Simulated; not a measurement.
Here is a job for the program.
Input:
```yaml
crystal:
  periodic: [false, false, false]
  atoms:
    - {symbol: Si, position_ang: [-0.96163012, -0.05381301, -0.05939116]}
    - {symbol: Cl, position_ang: [1.04156731, 0.05828632, 0.06432816]}
    - {symbol: H, position_ang: [-1.29966100, -1.05690095, -1.06261280]}
    - {symbol: H, position_ang: [-1.46706558, 1.25750394, -0.44911770]}
    - {symbol: H, position_ang: [-1.47709601, -0.43808816, 1.24962811]}
basis:
  gaussian:
    orbitals: cc-pVTZ
magnetization: {spin_polarized: false}
correlation: {method: bccd_t}
```

**Question.** What MP2 correlation energy does the program with BCCD(T)/cc-pVTZ give?

**Answer.** -0.3190 Eh

**Question.** What number of basis functions does BCCD(T)/cc-pVTZ give?

**Answer.** 110

**Question.** What total energy does BCCD(T)/cc-pVTZ give?

**Answer.** -750.6252 Eh
